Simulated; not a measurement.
All-electron atom: Hs+ in [Rn] 5f14 6d5 7s1 7d1 (not the ground configuration). Method: scalar-relativistic Kohn-Sham, PBE, spin-polarised, spherical densities, point nucleus; open shells are filled with parallel spins first (spin-orbit coupling, left out, can overturn this in heavy ions); computed with a radial shooting solver on a logarithmic mesh with Libxc functionals.

Normalised radial functions P(r) = r R(r), r in bohr:

```
   r/bohr * 6p down (the largest magnitude, 1.06, reaches the edge; | marks zero)
 0.000919                             *
 0.001521                             *
 0.002518                             |*
 0.004202                             |*
 0.006955                             | *
  0.01161                             |   *
  0.01921                             |    *
  0.03206                             |    *
  0.05306                           * |
  0.08784                      *      |
   0.1466                             |  *
   0.2426                             |        *
   0.4048                *            |
   0.6701                             |*
    1.118                             |                          *
    1.851                             |             *
    3.064                             | *
    5.113                             *
    8.463                             *
    14.12                             *
```

6p down: eigenvalue -59.692 eV, 4 radial nodes at r = 0.0478, 0.135, 0.304, 0.658 bohr, <r> = 1.28 bohr, 90 % of the charge inside 1.83 bohr.

The calculation behind this took 0.43 s on one thread of Arm Neoverse V2. The host was shared with other jobs, which can slow a run.
